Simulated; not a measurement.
BH2(NCS) (CH₂BNS), relaxed as a singlet with RKS B3LYP-D4/def2-TZVP, starting from the GFN2-xTB geometry. Force threshold 0.02 eV/Å.

Start:

```xyz
6

B     0.748    0.181    0.870
H     0.690   -0.520    1.804
H     1.508    1.065    0.772
N    -0.124   -0.049   -0.175
C    -0.901   -0.228   -1.060
S    -1.920   -0.448   -2.211
```

```
        step  energy (eV)  largest force component (eV/Å)  SCF passes
           1  -14073.7643                           0.736          17
           2  -14073.7872                           0.369          23
3 (rejected)  -14073.7871                           0.228          23
           4  -14073.7888                           0.208          23
           5  -14073.7913                           0.022          21
           6  -14073.7914                           0.008          23
```

Force components are those of the run's own axes.

End:

Cartesian coordinates in Å:
```
B 0.752 0.181 0.874
H 0.708 -0.531 1.827
H 1.536 1.072 0.783
N -0.150 -0.036 -0.176
C -0.918 -0.221 -1.067
S -1.928 -0.465 -2.241
```

By distances, no bond broke or formed. The bond that changes most is B1–N4, from 1.38 to 1.40 Å (atoms count from 1).

No frequencies were taken in this run, so the end may be a saddle point.

Hardware: 4 threads of Arm Neoverse V2 on a shared host. Wall time 6.5 s.
